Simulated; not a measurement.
A set of 12 reactions (ligand exchange), with CCSD(T)/CBS values in kJ/mol:

```csv
reaction,ΔE
`OC(O)=NP` + `N[SiH2]F` → `F[SiH2]NP` + `N=C(O)O`,9.2
`O[Si]([SiH3])([SiH3])Cl` + `[OH][Sc]([Cl])[Cl]` → `[SiH3][O][Sc]([Cl])[Cl]` + `O[SiH]([SiH3])Cl`,-111.2
`N[SiH2][InH2]` + `N[SiH](N)Cl` → `N[SiH2]N[SiH](N)Cl` + `[InH3]`,-53.4
`[SiH3][O][GeH2][O][SiH3]` + `OB(O)[SiH3]` → `OB([SiH3])O[SiH3]` + `[OH][GeH2][O][SiH3]`,0.9
`O[CH2][In]([F])[F]` + NH₃ → `[NH2][In]([F])[F]` + CH₃OH,-26.4
`[SiH3][O][Al]([Cl])[Cl]` + HI → `[Cl][Al]([Cl])[I]` + `O[SiH3]`,8.9
`FC[SiH](F)Cl` + `[NH2][GeH2][Cl]` → `F[SiH](Cl)[NH][GeH2][Cl]` + `CF`,-98.0
`[SH][Ga]([SH])[Br]` + CH₃OH → `C[O][Ga]([SH])[Br]` + H₂S,34.9
`OB(O)c1ccc[nH]1` + `FC(F)(F)[SeH]` → `OB(O)[Se]C(F)(F)F` + `c1cc[nH]c1`,-16.6
`N[Si@H](F)N[Si@H](N)F` + H₂Se → `N[SiH](F)[SeH]` + `N[SiH](N)F`,17.8
`N[SiH]([SiH3])[SnH3]` + `C=N` → `C=N[SiH](N)[SiH3]` + `[SnH4]`,-15.6
`[SiH3][SiH2][GeH3]` + `BNC=C` → `BN(C=C)[SiH2][SiH3]` + GeH₄,-5.2
```

Program: an electronic-structure code. Geometries: PBE0-D4/def2-TZVP. ΔE: electronic, gas phase. CBS: MP2 limit from def2 TZ/QZ plus the TZ coupled-cluster correction, frozen cores. This one scheme is used for every species. DFT in def2-TZVPP. B3LYP here is the variant with VWN-RPA as its local correlation; programs differ in this. def2 core potentials past Kr. For Br, Ga, Ge, I, In, Sc, Se, Sn outer-core shells are correlated without core-valence functions, which leaves a few kJ/mol of doubt a bond. Scalar relativity is left out up to krypton. Each species was taken in one conformer, which may not be the lowest.

Problem. Give the mean, mean absolute and largest difference (level minus CCSD(T)/CBS, kJ/mol) for: PBE-D4, r2SCAN-D4, PBE0-D4, PBE, r2SCAN, PBE0, B3LYP, HF/def2-TZVPP, MP2/def2-TZVPP, CCSD/def2-TZVPP, CCSD(T)/def2-TZVPP, MP2/def2-QZVPP, HF/CBS(def2), CCSD/CBS(def2). (An estimate is asked.)

Solution. The calculation gave: 
| level | mean | mean absolute | largest |
| --- | --- | --- | --- |
| PBE-D4 | 8.2 | 10.6 | 30.8 |
| r2SCAN-D4 | 3.6 | 5.1 | 14.5 |
| PBE0-D4 | 5.4 | 7.1 | 21.5 |
| PBE | 9.1 | 12.5 | 26.8 |
| r2SCAN | 3.8 | 5.6 | 14.1 |
| PBE0 | 6.1 | 8.8 | 19.7 |
| B3LYP | 3.9 | 6.0 | 14.8 |
| HF/def2-TZVPP | -5.6 | 10.0 | -29.6 |
| MP2/def2-TZVPP | -2.6 | 3.3 | -9.1 |
| CCSD/def2-TZVPP | -0.8 | 4.1 | 10.9 |
| CCSD(T)/def2-TZVPP | -0.3 | 2.9 | 8.2 |
| MP2/def2-QZVPP | -2.6 | 3.1 | -6.8 |
| HF/CBS(def2) | -6.2 | 10.9 | -33.2 |
| CCSD/CBS(def2) | -0.5 | 1.6 | -4.3 |

The largest T1 diagnostic in the set is 0.016, for `[NH2][In]([F])[F]` (customary mark 0.02).

CCSD(T)/CBS is a level of theory with its own doubt, and the functionals carry their triple-zeta basis error, so these figures describe this set and don't rank the functionals.

Wall-clock times of runs on species here (2 to 16 atoms): PBE-D4/def2-TZVPP single point (47 runs), 0.2 to 13 s each on 2 to 8 threads, plus one NVIDIA H100 GPU for 6 of the runs; r2SCAN-D4/def2-TZVPP single point (47 runs), 0.45 to 21 s each on 2 to 8 threads, plus one NVIDIA H100 GPU for 6 of the runs; PBE0-D4/def2-TZVP relaxation (47 runs), 0.6 to 66 s each on 2 to 8 threads, plus one NVIDIA H100 GPU for 11 of the runs; PBE0-D4/def2-TZVP vibrational analysis (37 runs), 2.9 s to 3.5 min each on 2 to 8 threads, plus one NVIDIA H100 GPU for 5 of the runs. They ran on various AMD EPYC, Arm Neoverse and Intel Xeon processors (where recorded). Some hosts and some GPUs were shared, so the times are rough. The program was a development build.
